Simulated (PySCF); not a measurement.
NICS in isomers of C6H6N2S.

Definitions: NICS(0) = −σiso at the ring centroid; NICS(1) = −σiso and NICS(1)zz = −σzz at ±1 Å along the ring normal z. Level: GIAO PBE0/pcSseg-1 (PySCF, non-relativistic, gas phase) on the GFN2-xTB geometries, one conformer each. Atom numbers follow the mapped SMILES.

Question: Order these rings by mean NICS(1)zz, lowest (most negative) first (ppm).
A. ring C2–C3–S4–C5–C9 in `[NH2:1][c:2]1[cH:3][s:4][c:5]2[cH:6][cH:7][nH:8][c:9]12`
B. ring C5–C6–C7–N8–S9 in `[CH:1]#[C:2][CH2:3][NH:4][c:5]1[cH:6][cH:7][n:8][s:9]1`
C. ring C5–C6–N7–S8–N9 in `[CH2:1]=[CH:2]/[CH:3]=[CH:4]\[c:5]1[cH:6][n:7][s:8][n:9]1`
D. ring C4–N5–S6–C7–N9 in `[CH3:1][C:2]#[C:3][c:4]1[n:5][s:6][c:7]([CH3:8])[n:9]1`

Answer: C (-31.7), D (-27.4), B (-24.2), A (-19.7).

```
          SMILES                                                       ring  NICS(0)  NICS(1)  NICS(1)zz  HOMA  rms pucker (Å)  ring atoms with four or more neighbours
 C=C/C=C\c1cnsn1  5-membered ring with 2 N and S; formal bonds all aromatic    -13.6    -12.5      -31.7     –            0.00                                        0
  CC#Cc1nsc(C)n1  5-membered ring with 2 N and S; formal bonds all aromatic    -12.6    -11.7      -27.4     –            0.00                                        0
    C#CCNc1ccns1    5-membered ring with N and S; formal bonds all aromatic    -11.8    -10.2      -24.2     –            0.00                                        0
Nc1csc2cc[nH]c12          5-membered ring with S; formal bonds all aromatic    -12.3     -9.3      -19.7  0.78            0.00                                        0
```

NICS(0) gives another order. The isotropic NICS(1) gives the same order. HOMA uses Krygowski's 1993 parameters; it is left out where a ring has a four-coordinate atom, a triple bond, no multiple bond or a kind of bond without parameters. NICS(1) and NICS(1)zz are means over the two faces.

Time and hardware: 4 timed runs behind this (PBE0/pcSseg-1 NMR shielding; inputs of 15 atoms) took 26 s to 2 min of wall time each, on one thread of various AMD EPYC, Arm Neoverse and Intel Xeon processors. The hosts were shared with other jobs, which can slow a run.
